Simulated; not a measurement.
Correlation energies from several functionals, in hartree. Species: Kr [Kr]; Xe [Xe]; Au [Xe] 4f14 5d10 6s1. Method: non-relativistic Kohn-Sham, PBE, spin-polarised, spherical densities, point nucleus; computed with a radial shooting solver on a logarithmic mesh with Libxc functionals. Every spin shell is full or empty, so the densities are truly spherical. Functionals are evaluated on that one density, not self-consistently.

functional,Kr,Xe,Au
PW92,-3.2686,-5.1784,-8.2048
VWN5,-3.2833,-5.2004,-8.2384
Wigner,-1.9084,-2.8816,-4.2593
Chachiyo,-3.2210,-5.1111,-8.1138
PBE,-1.7639,-2.9169,-4.8333
PBEsol,-2.0139,-3.2957,-5.4097
P86,-2.0059,-3.3082,-5.4294
AM05,-3.0206,-4.8290,-7.7298
revTPSS,-1.7946,-2.9544,-4.8715
SCAN,-1.7592,-2.9061,-4.8744
B95,-2.1117,-3.5543,-5.9813
Tao-Mo,-1.6852,-2.8186,-4.7245

Timing: 3 timed runs behind this took 0.27 to 0.46 s of wall time each, on one thread (processor not recorded).
